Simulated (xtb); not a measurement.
Intended: ClGa, singlet, geometry from GFN2-xTB (such geometries of metal compounds can be far from the true shape), GFN2-xTB with ALPB(water) in xtb.

The xtb input:
```
$ xtb mol.xyz --gfn 2 --chrg 0 --uhf 0 --json

# file mol.xyz
1

Ga   -0.00000000   -0.00000000   -0.76826451
Cl    0.00000000    0.00000000    1.40095293
```

It wrote (shortened):

```
   ID    Z sym.   atoms
    1   31 Ga     1

           -------------------------------------------------
          |                Calculation Setup                |
           -------------------------------------------------

           -------------------------------------------------
          |                 G F N 2 - x T B                 |
           -------------------------------------------------

          ...................................................
          :                      SETUP                      :
          :.................................................:
          :  # basis functions                  10          :
          :  # atomic orbitals                   9          :
          :  # shells                            3          :
          :  # electrons                         3          :
          :  max. iterations                   250          :
          :  Hamiltonian                  GFN2-xTB          :
          :  restarted?                      false          :
          :  GBSA solvation                  false          :
          :  PC potential                    false          :
          :  electronic temp.          300.0000000     K    :
          :  accuracy                    1.0000000          :
          :  -> integral cutoff          0.2500000E+02      :
          :  -> integral neglect         0.1000000E-07      :
          :  -> SCF convergence          0.1000000E-05 Eh   :
          :  -> wf. convergence          0.1000000E-03 e    :
          :  Broyden damping             0.4000000          :
          :  net charge                          0          :
          :  unpaired electrons                  0          :
          ...................................................

 iter      E             dE          RMSdq      gap      omega  full diag
   1     -1.0811118 -0.108111E+01  0.671E-09    0.00       0.0  T
   2     -1.0811118  0.111022E-14  0.581E-09    0.00       0.0  T
   3     -1.0811118 -0.222045E-14  0.496E-09    0.00       0.0  T

   *** convergence criteria satisfied after 3 iterations ***

         :::::::::::::::::::::::::::::::::::::::::::::::::::::
         ::                     SUMMARY                     ::
         :::::::::::::::::::::::::::::::::::::::::::::::::::::
         :: total energy              -1.081111835714 Eh    ::
         :: gradient norm              0.000000000000 Eh/a0 ::
         :: HOMO-LUMO gap              0.000000000000 eV    ::
[...]

         #    Occupation            Energy/Eh            Energy/eV
      -------------------------------------------------------------
         1        2.0000           -0.4575164             -12.4497
         2        0.3333           -0.1642648              -4.4699 (HOMO)
         3        0.3333           -0.1642648              -4.4699 (LUMO)
         4        0.3333           -0.1642648              -4.4699
         5                         -0.0213975              -0.5823
         6                         -0.0213975              -0.5823
         7                         -0.0213975              -0.5823
         8                         -0.0213975              -0.5823
         9                         -0.0213975              -0.5823
      -------------------------------------------------------------
                  HL-Gap            0.0000000 Eh            0.0000 eV
             Fermi-level           -0.2379070 Eh           -6.4738 eV

     #   Z          covCN         q      C6AA      α(0)
     1  31 Ga       0.000    -0.000   493.372    56.251

 Mol. C6AA /au·bohr⁶  :        493.371581
 Mol. C8AA /au·bohr⁸  :      55463.931982
 Mol. α(0) /au        :         56.251410

Wiberg/Mayer (AO) data.
largest (>0.10) Wiberg bond orders for each atom

 ---------------------------------------------------------------------------
     #   Z sym  total        # sym  WBO       # sym  WBO       # sym  WBO
 ---------------------------------------------------------------------------
     1  31 Ga   0.000
 ---------------------------------------------------------------------------

molecular dipole:
                 x           y           z       tot (Debye)
 q only:        0.000       0.000       0.000
   full:        0.000      -0.000       0.000       0.000
molecular quadrupole (traceless):
                xx          xy          yy          xz          yz          zz
 q only:        0.000       0.000       0.000       0.000       0.000      -0.000
  q+dip:        0.000       0.000       0.000      -0.000       0.000      -0.000
   full:        0.000      -0.000       0.000      -0.000       0.000      -0.000

           -------------------------------------------------
          | TOTAL ENERGY               -1.081111835714 Eh   |
          | GRADIENT NORM               0.000000000000 Eh/α |
          | HOMO-LUMO GAP               0.000000000000 eV   |
           -------------------------------------------------

normal termination of xtb
```

### Question
What went wrong, and how is it mended?

### Answer
The first line of the XYZ file counts one atom too few, so xtb drops the Cl and computes a lone Ga atom. The command also lacks `--alpb water`, so the run is in the gas phase; this is a far smaller effect (the solvation term of the correct run is -0.012 Eh). The run ends without an error, but with the wrong result: -1.08111 Eh against -5.84497 Eh for the correct input (4.76 Eh). Signs: gap 0.00 eV in place of 5.64 eV; gradient norm 0.000 Eh/bohr in place of 0.010 Eh/bohr. Mend: give the true count and add `--alpb water`.
```diff
-$ xtb mol.xyz --gfn 2 --chrg 0 --uhf 0 --json
+$ xtb mol.xyz --gfn 2 --chrg 0 --uhf 0 --alpb water --json
 # file mol.xyz
-1
+2
```
